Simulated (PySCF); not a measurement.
Screening by computed properties: pick the candidate that meets the target.

All species are isolated and taken at one optimised geometry, non-relativistic unless stated; the electronic structure was computed with PySCF and density fitting.

Dipoles, sizes and rotational constants follow the conformer. The torsions of the flexible species, by atom-mapped SMILES:
- `[CH3:1][O:2][CH:3]([SiH3:4])[SiH3:5]`: C1–O2–C3–Si4 145°
- `[CH3:1][CH2:2][NH:3][C@@H:4]([CH3:5])[CH:6]([F:7])[F:8]`: C1–C2–N3–C4 173°, C2–N3–C4–C5 77°, N3–C4–C6–F7 63°
- `[CH3:1][CH2:2][C:3]1=[C:4]([CH3:5])[CH2:6][CH2:7]1`: C1–C2–C3–C4 -116°
- `[F:1][C:2]([F:3])([F:4])[P:5]([PH2:6])[PH2:7]`: F1–C2–P5–P6 171°, H–P6–P5–C2 86°, H–P6–P5–C2 178°, H–P7–P5–C2 -175°, H–P7–P5–C2 -83°

The conformers of `C[C@@H]1[C@H]2CCC[C@@H]12` aren't listed.

Task: Wanted: HOMO energy below -10 eV (PBE0/def2-SVPD) and electronic spatial extent ⟨r²⟩ about the centre of nuclear charge below 960 bohr² (PBE0/def2-SVPD), at GFN2-xTB geometries. Which candidate meets both?
A. `FC(F)[C@H](C)NCC`
B. `CCC1=C(C)CC1`
C. `COC([SiH3])[SiH3]`
D. `C[S+](C)C`
E. `Cc1snnc1Cl`

Result: D. Computed values:
```
          species  HOMO energy  electronic spatial extent ⟨r²⟩ about the centre of nuclear charge
        C[S+](C)C    -14.53 eV                                                          403 bohr²
       Cc1snnc1Cl     -7.71 eV                                                         1001 bohr²
COC([SiH3])[SiH3]     -7.07 eV                                                          883 bohr²
 FC(F)[C@H](C)NCC     -6.90 eV                                                         1308 bohr²
     CCC1=C(C)CC1     -6.46 eV                                                          912 bohr²
```

Task: Wanted: HOMO–LUMO gap above 7.5 eV (PBE0/def2-SVPD) and dipole moment below 3 D (PBE0/def2-SVPD), at GFN2-xTB geometries. Which candidate meets both?
A. `COC([SiH3])[SiH3]`
B. `s1c(c(Cl)nn1)C`
C. `FC(F)(F)P(P)P`
D. `CCN[C@@H](C)C(F)F`
E. `CCC1=C(C)CC1`

Result: D. Computed values:
```csv
species,HOMO–LUMO gap,dipole moment
s1c(c(Cl)nn1)C,5.89 eV,4.10 D
FC(F)(F)P(P)P,6.18 eV,2.45 D
CCC1=C(C)CC1,7.14 eV,0.31 D
COC([SiH3])[SiH3],7.31 eV,1.35 D
CCN[C@@H](C)C(F)F,7.63 eV,2.01 D
```

Task: Wanted: lowest singlet excitation between 7 eV and 8 eV (TDDFT PBE0/def2-SVPD) and static isotropic polarisability below 90 au (PBE0/def2-SVPD), at GFN2-xTB geometries. Which candidate meets both?
A. `C[C@@H]1[C@H]2CCC[C@@H]12`
B. `FC(F)(F)P(P)P`
C. `FC(F)[C@H](C)NCC`
D. `C[S+](C)C`
E. `COC([SiH3])[SiH3]`

Result: A. Computed values:
```
                  species  lowest singlet excitation  static isotropic polarisability
            FC(F)(F)P(P)P                    5.06 eV                          93.5 au
        COC([SiH3])[SiH3]                    6.10 eV                          86.0 au
         FC(F)[C@H](C)NCC                    6.46 eV                          73.3 au
C[C@@H]1[C@H]2CCC[C@@H]12                    7.28 eV                          77.3 au
                C[S+](C)C                    8.32 eV                          52.4 au
```

Task: Wanted: lowest triplet excitation (Tamm–Dancoff) below 3.7 eV (TDA PBE0/def2-SVPD) and smallest rotational constant above 0.9 GHz (GFN2-xTB), at GFN2-xTB geometries. Which candidate meets both?
A. `PP(C(F)(F)F)P`
B. `Cc1snnc1Cl`
C. `CCN[C@@H](C)C(F)F`
D. `COC([SiH3])[SiH3]`

Result: B. Computed values:
```csv
species,lowest triplet excitation (Tamm–Dancoff),smallest rotational constant
Cc1snnc1Cl,3.37 eV,1.070 GHz
PP(C(F)(F)F)P,4.09 eV,0.955 GHz
COC([SiH3])[SiH3],5.81 eV,1.454 GHz
CCN[C@@H](C)C(F)F,6.25 eV,0.872 GHz
```

Cost: 7 timed runs behind this (TDDFT PBE0/def2-SVPD; inputs of 10 to 19 atoms) took 14 to 93 s of wall time each (median 43 s), on one thread of Arm Neoverse V1 or Arm Neoverse V2 (where recorded). Some hosts were shared, so the times are rough.
